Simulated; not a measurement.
Results of a calculation; reference values are marked as such.
All-electron atom: Bk IV in [Xe] 4f14 5d10 5f(up 4, down 4) 6p6 6s(up 1, down 1) (spins set by hand, not the high-spin state). Code: a radial shooting solver on a logarithmic mesh with Libxc functionals. Model: scalar-relativistic Kohn-Sham, PBEsol, spin-polarised, spherical densities, finite nucleus; Fermi nuclear charge, rms radius 5.82 fm (estimated from 0.836 A^(1/3) + 0.57 fm).

Radial electron density D(r) = 4 pi r^2 rho(r):

```
   r/bohr * D(r) (the largest magnitude, 192, reaches the edge; | marks zero)
 0.001071 |        *
 0.001439 |            *
  0.00192 |                 *
 0.002581 |                       *
  0.00347 |                             *
 0.004629 |                                   *
 0.006223 |                                       *
   0.0083 |                                        *
  0.01116 |                                     *
  0.01488 |                                   *
  0.02001 |                                     *
  0.02669 |                                              *
  0.03588 |                                                      *
  0.04786 |                                                    *
  0.06434 |                                            *
  0.08582 |                                               *
   0.1154 |                                                     *
   0.1551 |                                        *
   0.2069 |                                  *
   0.2782 |                                       *
    0.371 |                         *
   0.4988 |             *
   0.6653 |            *
   0.8945 |       *
    1.193 |    *
    1.604 |  *
    2.139 |*
    2.876 *
    3.836 *
    5.158 *
```

D(r) has 4 maxima, at r = 0.00766, 0.0392, 0.110, 0.267 bohr, and minima at 0.0159, 0.0691, 0.193 bohr, inside which lie 1.82, 10.76, 30.17 electrons.

Run time: the run behind this took 5.6 s on one thread (processor not recorded).
